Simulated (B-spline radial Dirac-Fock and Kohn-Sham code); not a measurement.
## Magnetic form factor of the 4f shell of Bk⁴⁴⁺

System: Bk⁴⁴⁺, configuration [Kr] 4d10 4f7.

The computed values come from a radial finite-basis atomic code: configuration-average Dirac-Fock orbitals. ⟨j_K⟩ is the integral of the 4f radial density with the spherical Bessel function j_K(4πsr), s = sin θ/λ.

Hund's rules give S = 7/2, L = 0, J = 7/2 for 4f7, so g = 2.000, and the dipole approximation is F = ⟨j0⟩ + C₂⟨j2⟩ with C₂ = (2 − g)/g = 0.000.

| s (Å⁻¹) | ⟨j0⟩ | ⟨j2⟩ | ⟨j4⟩ | ⟨j6⟩ | F (dipole) |
| --- | --- | --- | --- | --- | --- |
| 0 | 1.0000 | 0.0000 | 0.0000 | 0.0000 | 1.0000 |
| 0.07 | 0.9966 | 0.0014 | 0.0000 | 0.0000 | 0.9966 |
| 0.09 | 0.9944 | 0.0022 | 0.0000 | 0.0000 | 0.9944 |
| 0.11 | 0.9916 | 0.0033 | 0.0000 | 0.0000 | 0.9916 |
| 0.14 | 0.9864 | 0.0054 | 0.0000 | 0.0000 | 0.9864 |
| 0.18 | 0.9777 | 0.0089 | 0.0000 | 0.0000 | 0.9777 |
| 0.22 | 0.9669 | 0.0132 | 0.0001 | 0.0000 | 0.9669 |
| 0.27 | 0.9505 | 0.0196 | 0.0002 | 0.0000 | 0.9505 |
| 0.34 | 0.9226 | 0.0305 | 0.0004 | 0.0000 | 0.9226 |
| 0.43 | 0.8789 | 0.0472 | 0.0009 | 0.0000 | 0.8789 |
| 0.53 | 0.8217 | 0.0685 | 0.0021 | 0.0000 | 0.8217 |
| 0.66 | 0.7368 | 0.0988 | 0.0046 | 0.0001 | 0.7368 |
| 0.82 | 0.6224 | 0.1368 | 0.0100 | 0.0005 | 0.6224 |
| 1.02 | 0.4765 | 0.1793 | 0.0204 | 0.0014 | 0.4765 |
| 1.28 | 0.3025 | 0.2173 | 0.0398 | 0.0044 | 0.3025 |
| 1.59 | 0.1414 | 0.2309 | 0.0672 | 0.0115 | 0.1414 |

Radial moments of the shell: ⟨r²⟩ = 0.09443, ⟨r⁴⟩ = 0.01425, ⟨r⁶⟩ = 0.003156 in powers of bohr.
